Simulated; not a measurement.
`N=[CH][AlH][F]` + dimethylamine → `C[N](C)[AlH][F]` + `C=N`  (ligand exchange at the Al–C bond)

Calculated with an electronic-structure code (gas phase, PBE0-D4/def2-TZVP geometries, no zero-point term in ΔE). CBS: MP2 limit from def2 TZ/QZ plus the TZ coupled-cluster correction, frozen cores. This one scheme is used for every species. DFT in def2-TZVPP. B3LYP here is the variant with VWN-RPA as its local correlation; programs differ in this. Each species was taken in one conformer, which may not be the lowest.

```tsv
level	ΔE (kJ/mol)	difference from CCSD(T)/CBS
LDA (SPW92)	-105.0	1.6
B3LYP-D4	-106.1	0.5
r2SCAN0-D4	-107.4	-0.8
BHLYP-D4	-109.3	-2.7
BHLYP	-105.5	1.1
CAM-B3LYP	-105.2	1.4
CCSD/def2-SVP	-112.2	-5.6
CCSD(T)/def2-SVP	-112.1	-5.5
SCS-MP2/def2-QZVPP	-110.1	-3.5
CCSD/CBS(def2)	-106.7	-0.1
CCSD(T)/CBS	-106.6	0
```

Largest T1 diagnostic among the species: 0.013.

At CCSD(T), def2-SVP lies −5.5 kJ/mol from the extrapolated value and def2-TZVPP −1.5 kJ/mol. Leaving LDA and LC-ωPBE aside and taking each functional with its dispersion term where it has one, the values, not all of them listed here, spread over 10.9 kJ/mol, from BHLYP-D4 to revPBE-D4. LDA lies −8.6 kJ/mol from PBE without D4.

CCSD(T)/CBS has its own doubt, a few kJ/mol and more with outer-core shells, so smaller differences from it don't rank the levels.

Wall-clock times of runs on species here (5 to 12 atoms): revPBE-D4/def2-TZVPP single point (4 runs), 1.1 to 2.9 s each; PBE0-D4/def2-TZVP vibrational analysis (4 runs), 11 s to 2.8 min each. They ran on 2 to 4 threads of Arm Neoverse V2 or Intel Xeon at 2.5 GHz (where recorded). Some hosts were shared with other jobs. The program was a development build.
